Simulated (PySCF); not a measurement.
H₄OSeSiZn. Atoms are numbered in the order given.

```xyz
8

Zn     0.0688     0.0989    -0.1688
Se    -1.0217     0.9978     1.6295
H     -2.2841     0.3523     1.2111
O      0.9387    -0.5036    -1.5957
Si     1.5772    -1.8748    -2.2430
H      0.5115    -2.8513    -2.6379
H      2.4857    -2.5784    -1.2801
H      2.3703    -1.5399    -3.4623
```

The structure is a stationary point at B3LYP-D3(BJ)/def2-SVP. The structure was generated by enumeration; whether it is a known compound was not checked. Other conformers were not sampled.

Method: PBE0/def2-TZVP run with PySCF.

ESP charges are fitted to the potential on shells at 1.4 to 2.0 van der Waals radii. Atomic charges (e):

```csv
atom,Mulliken,Löwdin,ESP fit,IAO,meta-Löwdin
Zn1,0.49,0.18,0.66,1.32,1.21
Se2,-0.29,0.03,-0.34,-0.61,-0.57
H3,0.14,0.07,0.10,0.06,0.08
O4,-0.50,-0.24,-0.47,-1.14,-1.07
Si5,0.31,0.10,0.22,0.87,0.73
H6,-0.05,-0.05,-0.07,-0.17,-0.13
H7,-0.05,-0.05,-0.06,-0.17,-0.13
H8,-0.04,-0.05,-0.04,-0.15,-0.12
```
